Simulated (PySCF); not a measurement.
Highest occupied level (eV) of eight silicon and germanium compounds: PBE beside B3LYP, computed with PySCF for isolated molecules in the bases named; differences from unrounded values. The eight are the first of their class met in an unordered collection, after screening for sound electronic states; none was chosen by its value. Each molecule has one DFT geometry for both levels.

```csv
molecule,basis,B3LYP,PBE,difference
"CH7NSi3, SMILES [SiH3][Si@H]1N=C[SiH2]1",def2-TZVP,-6.61,-5.54,1.07
"C5H8Si, SMILES C#C[C@@H]1C[C@@H]1[SiH3]",def2-TZVP,-7.12,-6.20,0.92
"C2H7NOSi2, SMILES CC1=N[SiH2]O[SiH2]1",def2-TZVP,-6.74,(withheld),(withheld)
"1,3-azasiletidine (C2H7NSi), SMILES C1NC[SiH2]1",def2-TZVP,-6.29,-5.12,1.17
"C2H6F2Si, SMILES F[SiH2][C@@H](C)F",def2-TZVP,-8.31,-7.01,1.29
"GeH₈N₂Si, SMILES N[SiH2][GeH2][NH2]",def2-TZVP,-6.95,(withheld),(withheld)
"Ge(H)2(F)(Et) (C₂H₇FGe), SMILES C[CH2][GeH2][F]",def2-TZVP,-8.29,-7.18,1.12
"CH₁₁ClSi₄, SMILES [SiH3][SiH]([SiH3])C[SiH2]Cl",def2-TZVP,-7.55,(withheld),(withheld)
```

What belongs in the gaps? (An estimate is asked for; the answer gives what the named calculation found.)


- C2H7NOSi2, SMILES CC1=N[SiH2]O[SiH2]1, PBE: -5.66
- C2H7NOSi2, SMILES CC1=N[SiH2]O[SiH2]1, difference: 1.08
- CH₁₁ClSi₄, SMILES [SiH3][SiH]([SiH3])C[SiH2]Cl, PBE: -6.68
- CH₁₁ClSi₄, SMILES [SiH3][SiH]([SiH3])C[SiH2]Cl, difference: 0.87
- GeH₈N₂Si, SMILES N[SiH2][GeH2][NH2], PBE: -5.80
- GeH₈N₂Si, SMILES N[SiH2][GeH2][NH2], difference: 1.16

PBE lies below B3LYP in 0 and above it in 8 of the eight; the mean signed difference is 1.08 and the largest 1.29 eV.
